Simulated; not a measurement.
Fl, 114 electrons, occupied as [Rn] 5f14 6d10 7s2 7p2 (a chosen configuration; the ground configuration is not known).

Method: Dirac Kohn-Sham, B86b exchange with PBE correlation, spin-unpolarised, spherical densities, finite nucleus; open shells are shared between the two j in proportion to 2j + 1; Fermi nuclear charge, rms radius 6.1 fm (estimated from 0.836 A^(1/3) + 0.57 fm); computed with a radial shooting solver on a logarithmic mesh with Libxc functionals.

Energy parts (Ry):
total: -99497.5986
kinetic: 145048.3047
electron-nucleus: -278310.7571
Hartree: 35229.4978
exchange-correlation: -1464.6441

Orbitals (lengths in bohr, moments of r in powers of bohr; <r^-3> diverges for s and p1/2):
[
 {"orbital": "1s1/2", "occ.": "2", "eigenvalue (Ry)": "-14768.37", "<r^2>": "0.0001322", "<r^-3>": "-", "small-component weight": "2.15e-01"},
 {"orbital": "2s1/2", "occ.": "2", "eigenvalue (Ry)": "-3027.182", "<r^2>": "0.001869", "<r^-3>": "-", "small-component weight": "5.35e-02"},
 {"orbital": "2p1/2", "occ.": "2", "eigenvalue (Ry)": "-2957.263", "<r^2>": "0.001187", "<r^-3>": "-", "small-component weight": "5.44e-02"},
 {"orbital": "2p3/2", "occ.": "4", "eigenvalue (Ry)": "-2074.174", "<r^2>": "0.002335", "<r^-3>": "79460", "small-component weight": "4.04e-02"},
 {"orbital": "3s1/2", "occ.": "2", "eigenvalue (Ry)": "-814.4530", "<r^2>": "0.01242", "<r^-3>": "-", "small-component weight": "1.88e-02"},
 {"orbital": "3p1/2", "occ.": "2", "eigenvalue (Ry)": "-778.5671", "<r^2>": "0.01077", "<r^-3>": "-", "small-component weight": "1.90e-02"},
 {"orbital": "3p3/2", "occ.": "4", "eigenvalue (Ry)": "-564.4255", "<r^2>": "0.01674", "<r^-3>": "21800", "small-component weight": "1.48e-02"},
 {"orbital": "3d3/2", "occ.": "4", "eigenvalue (Ry)": "-506.6085", "<r^2>": "0.01222", "<r^-3>": "3954", "small-component weight": "1.47e-02"},
 {"orbital": "3d5/2", "occ.": "6", "eigenvalue (Ry)": "-470.8980", "<r^2>": "0.01373", "<r^-3>": "2586", "small-component weight": "1.39e-02"},
 {"orbital": "4s1/2", "occ.": "2", "eigenvalue (Ry)": "-234.7112", "<r^2>": "0.05585", "<r^-3>": "-", "small-component weight": "7.37e-03"},
 {"orbital": "4p1/2", "occ.": "2", "eigenvalue (Ry)": "-216.7591", "<r^2>": "0.05390", "<r^-3>": "-", "small-component weight": "7.32e-03"},
 {"orbital": "4p3/2", "occ.": "4", "eigenvalue (Ry)": "-155.4045", "<r^2>": "0.07779", "<r^-3>": "6447", "small-component weight": "5.71e-03"},
 {"orbital": "4d3/2", "occ.": "4", "eigenvalue (Ry)": "-127.1710", "<r^2>": "0.07358", "<r^-3>": "1148", "small-component weight": "5.48e-03"},
 {"orbital": "4d5/2", "occ.": "6", "eigenvalue (Ry)": "-117.4651", "<r^2>": "0.08029", "<r^-3>": "722.6", "small-component weight": "5.15e-03"},
 {"orbital": "4f5/2", "occ.": "6", "eigenvalue (Ry)": "-80.46876", "<r^2>": "0.06831", "<r^-3>": "197.8", "small-component weight": "4.80e-03"},
 {"orbital": "4f7/2", "occ.": "8", "eigenvalue (Ry)": "-77.59683", "<r^2>": "0.07123", "<r^-3>": "178.4", "small-component weight": "4.66e-03"},
 {"orbital": "5s1/2", "occ.": "2", "eigenvalue (Ry)": "-61.97610", "<r^2>": "0.2148", "<r^-3>": "-", "small-component weight": "2.82e-03"},
 {"orbital": "5p1/2", "occ.": "2", "eigenvalue (Ry)": "-53.81979", "<r^2>": "0.2215", "<r^-3>": "-", "small-component weight": "2.72e-03"},
 {"orbital": "5p3/2", "occ.": "4", "eigenvalue (Ry)": "-36.04770", "<r^2>": "0.3155", "<r^-3>": "1861", "small-component weight": "2.06e-03"},
 {"orbital": "5d3/2", "occ.": "4", "eigenvalue (Ry)": "-24.08673", "<r^2>": "0.3532", "<r^-3>": "301.4", "small-component weight": "1.82e-03"},
 {"orbital": "5d5/2", "occ.": "6", "eigenvalue (Ry)": "-21.60264", "<r^2>": "0.3856", "<r^-3>": "185.6", "small-component weight": "1.69e-03"},
 {"orbital": "6s1/2", "occ.": "2", "eigenvalue (Ry)": "-11.79570", "<r^2>": "0.8748", "<r^-3>": "-", "small-component weight": "8.64e-04"},
 {"orbital": "6p1/2", "occ.": "2", "eigenvalue (Ry)": "-8.77269", "<r^2>": "0.9882", "<r^-3>": "-", "small-component weight": "7.68e-04"},
 {"orbital": "5f5/2", "occ.": "6", "eigenvalue (Ry)": "-7.41892", "<r^2>": "0.5151", "<r^-3>": "38.56", "small-component weight": "1.26e-03"},
 {"orbital": "5f7/2", "occ.": "8", "eigenvalue (Ry)": "-6.87730", "<r^2>": "0.5399", "<r^-3>": "34.17", "small-component weight": "1.21e-03"},
 {"orbital": "6p3/2", "occ.": "4", "eigenvalue (Ry)": "-4.91386", "<r^2>": "1.524", "<r^-3>": "376.7", "small-component weight": "5.09e-04"},
 {"orbital": "6d3/2", "occ.": "4", "eigenvalue (Ry)": "-1.43410", "<r^2>": "2.538", "<r^-3>": "40.23", "small-component weight": "3.10e-04"},
 {"orbital": "7s1/2", "occ.": "2", "eigenvalue (Ry)": "-1.12035", "<r^2>": "5.348", "<r^-3>": "-", "small-component weight": "1.43e-04"},
 {"orbital": "6d5/2", "occ.": "6", "eigenvalue (Ry)": "-1.11719", "<r^2>": "2.957", "<r^-3>": "22.91", "small-component weight": "2.68e-04"},
 {"orbital": "7p1/2", "occ.": "0.666667", "eigenvalue (Ry)": "-0.48792", "<r^2>": "8.420", "<r^-3>": "-", "small-component weight": "8.95e-05"},
 {"orbital": "7p3/2", "occ.": "1.33333", "eigenvalue (Ry)": "-0.18653", "<r^2>": "18.66", "<r^-3>": "22.34", "small-component weight": "3.71e-05"}
]

The highest occupied level is 7p3/2 at -2.538 eV. Summed over all electrons, <r^2> = 94.73 bohr^2, which gives a Langevin (diamagnetic) susceptibility term of -75 x 10^-6 cm^3/mol.

Time and hardware: the calculation behind this took 0.24 s (wall time) on one thread (processor not recorded).
